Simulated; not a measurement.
## An elementary step

Start structure (GeH4S, closed shell), relaxed at PBE0-D4/def2-TZVP:

Ge1  (-0.871, 0.952, -0.019)
S2  (1.177, 1.349, 0.773)
H3  (-0.227, -1.374, -1.339)
H4  (-0.290, -0.902, -1.920)
H5  (-1.091, -0.347, 0.878)
H6  (1.301, 0.322, 1.628)
(Å)

The step: GeH₂S ([SH][GeH]) + H₂ → GeH₄S ([SH2][GeH2]); bonds formed: Ge1–H4, S2–H3; bonds broken: H3–H4. Program: an electronic-structure code. Basis: def2-TZVPP and def2-QZVPP. Cores are frozen in the correlated methods. Filled d shells of the heavier atoms are correlated. The def2 sets are not built for correlating such inner shells, so the correlated values are less sure here. Extrapolation: Hartree–Fock as exp(−7.88 √X), correlation as X^−2.97. Energies below are by CCSD(T) at an estimated basis limit (MP2 extrapolated from triple and quadruple zeta, plus CCSD(T) − MP2 in triple zeta).

What are the electronic barrier and the energy of the step, from the start structure to the end structure? (An estimate is asked for; the value comes from the calculation.)

By the calculation: Barrier 97.6 kJ/mol; step energy 36.0 kJ/mol (uphill); reverse barrier, their difference, 61.6 kJ/mol. Barrier and step energy count from the start structure, the reverse barrier from the end structure.

The saddle point: One imaginary mode of 1018i cm⁻¹.
| pair | start (Å) | saddle (Å) | end (Å) |
| --- | --- | --- | --- |
| Ge1–H4 | 2.72 | 1.73 | 1.59 |
| S2–H3 | 3.72 | 1.67 | 1.34 |
| H3–H4 | 0.75 | 1.06 | 3.29 |

Zero-point energy (harmonic, PBE0-D4): ZPE is 73.7 kJ/mol at the start and 75.8 kJ/mol at the saddle, so the barrier goes from 97.6 to 99.8 kJ/mol.

No T1 diagnostic of these runs exceeds 0.015.

Labels in which every atom is bracketed show which atoms are joined, not bond orders.

For scale, one of the runs: CCSD(T)/def2-TZVPP, 146 basis functions, launched by `dft run in.yaml --threads 2 --pin off --events-out ev --progress --plain --max-ram 4352MiB`. Time: 18 s of wall clock on 2 CPU threads of an Arm Neoverse V1; the host was shared. Peak host memory: 0.83 GiB.
